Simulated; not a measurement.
Reactions of CH5GeNSe (`[NH2][GeH2][CH]=[Se]`).

Gas-phase electronic energies from the program, PBE0-D4/def2-TZVP geometries. CBS: MP2 limit from def2 TZ/QZ plus the TZ coupled-cluster correction, frozen cores. This one scheme is used for every species. Functionals use def2-TZVPP. B3LYP here is the variant with VWN-RPA as its local correlation; programs differ in this. For Ge, Se outer-core shells are correlated without core-valence functions, which leaves a few kJ/mol of doubt a bond. Scalar relativity is left out up to krypton. Each species was taken in one conformer, which may not be the lowest.

```csv
reaction,r2SCAN-D4 (kJ/mol),B3LYP-D4 (kJ/mol),PBE-D4 (kJ/mol),CCSD(T)/CBS(def2) (kJ/mol)
`[NH2][GeH2][CH]=[Se]` + `C#CCO` → `[NH2][GeH2][CH2]O` + `C#CC=[Se]`,-22,-19,-26,-6
`[NH2][GeH2][CH]=[Se]` + CH₄ → `[CH3][GeH2][CH]=[Se]` + NH₃,21,21,17,17
`[NH2][GeH2][CH]=[Se]` + `[NH2][GeH2][OH]` → `[NH2][GeH2][O][GeH2][NH2]` + `C=[Se]`,-62,-66,-55,-63
`[NH2][GeH2][CH]=[Se]` + `N[SiH2]N` → `N[SiH2][NH][GeH2][NH2]` + `C=[Se]`,-23,-26,-19,-27
`[NH2][GeH2][CH]=[Se]` + H₂ → `[NH2][GeH3]` + `C=[Se]`,-16,-20,-14,-16
```

Largest T1 diagnostic: 0.016, for `C#CC=[Se]`.

Wall times of runs on species here: PBE0-D4/def2-TZVP vibrational analysis (10 runs), 0.15 to 89 s each. They ran on 2 to 4 threads of various AMD EPYC and Arm Neoverse processors (where recorded). Some shared hosts; development build.
